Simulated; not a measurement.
**Abstraction of Cl: C2H5ClSn + C2HF2 → C2H5Sn + C2HClF2**

Species: C2H5ClSn `C=[CH][SnH2][Cl]`, singlet; C2HF2 `F/[C]=C\F`, doublet; C2H5Sn `C=[CH][SnH2]`, doublet; C2HClF2 `F/C=C(\F)Cl`, singlet. A radical takes Cl: the energy is the difference in strength between the Sn–Cl bond broken and the C–Cl bond made.

Shapes, held fixed at every level: PBE0-D4/def2-TZVP. Flexible molecules stand in one conformer, not always the lowest. Programs: an electronic-structure code. The zero-point and thermal change to 298 K, harmonic and unscaled (PBE0-D4/def2-TZVP), is 0.0 kJ/mol.

```csv
level,kind,ΔH(298 K) (kJ/mol),core time (sum over the molecules)
HF/def2-SVP,Hartree–Fock,+42.5,–
SPW92/def2-TZVPP,LDA,-49.4,12 s
B3LYP-D4/def2-TZVPP,global hybrid,-11.6,24 s
BHLYP-D4/def2-TZVPP,global hybrid,+0.9,19 s
PBE0-D4/def2-TZVPP,global hybrid,-16.1,18 s
wB97M-V/def2-TZVPP,range-separated hybrid,-18.1,63 s
B2PLYP/def2-TZVPP,double hybrid,-11.3,33 s
```

B2PLYP/def2-TZVPP gives ΔH(298 K) = -11.3 kJ/mol; the levels span -49.4 to +42.5. They disagree on the sign: 2 of 7 are positive. The median of the levels is -11.6. No measured value is set beside it here. Spin contamination: C2HF2 (⟨S²⟩ up to 0.94), C2H5Sn (⟨S²⟩ up to 0.83). Open shells run unrestricted unless RO is named. For atoms past krypton def2 sets carry core potentials with scalar relativity. Correlated rows may include outer-core shells of Sn, which these sets cover unevenly. Core time is wall time times threads, on shared x86 and Arm servers, and rough.

Run times: 32 timed runs behind this (inputs of 5 to 9 atoms) took 0.45 to 77 s of wall time each (median 2.5 s), on 2 to 4 threads of Intel Xeon Platinum 8488C (where recorded). Among them: PBE0-D4/def2-TZVPP single point (4 runs), 1 to 2.6 s each; PBE0-D4/def2-TZVP vibrational analysis (4 runs), 28 to 77 s each. The times give a sense of scale, and aren't a controlled comparison. Some hosts were shared, so the times are rough. The program was a development build.
